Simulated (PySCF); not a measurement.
C2H6N2Si, SMILES C#C[SiH](N)N. Atoms are numbered in the order given.

```xyz
11

C      2.5879    -0.3006     0.0947
C      1.3804    -0.1325     0.1826
Si    -0.4527     0.0640     0.3400
N     -1.4193    -1.2325    -0.2522
N     -0.8050     1.4577    -0.6072
H      3.6505    -0.4483     0.0161
H     -0.7462     0.1001     1.8063
H     -1.3460    -1.5088    -1.2273
H     -1.5965    -2.0363     0.3420
H     -0.1126     2.1933    -0.7018
H     -1.7503     1.8261    -0.6439
```

Coordinates come from a r2SCAN-D4/def2-SVP optimisation. The structure was generated by enumeration, and PubChem lists no compound with its InChIKey, so it may never have been made. One conformer was computed; it need not be the lowest.

These are PBE/def2-TZVP run with PySCF values and carry that method's errors.

ESP charges are fitted to the potential on shells at 1.4 to 2.0 van der Waals radii. Atomic charges (e):

```tsv
atom	ESP fit	meta-Löwdin	Mulliken
C1	-0.34	-0.17	-0.20
C2	-0.17	-0.31	-0.09
Si3	0.73	0.93	0.41
N4	-0.91	-0.72	-0.56
N5	-0.88	-0.72	-0.57
H6	0.29	0.17	0.16
H7	-0.13	-0.14	-0.06
H8	0.37	0.24	0.23
H9	0.35	0.24	0.23
H10	0.35	0.24	0.23
H11	0.36	0.24	0.23
```

Q: Give the Mayer and Wiberg (Löwdin basis) orders of the bonds. (The exact figures need the calculation; the answer reports its results.)

A: 
```csv
bond,Mayer,Wiberg
C1–C2,2.76,3.01
C2–Si3,0.91,1.11
Si3–N4,1.22,1.54
Si3–N5,1.22,1.54
C1–H6,0.99,0.92
Si3–H7,0.91,0.88
N4–H8,0.91,0.95
N4–H9,0.92,0.95
N5–H10,0.91,0.95
N5–H11,0.92,0.95
```
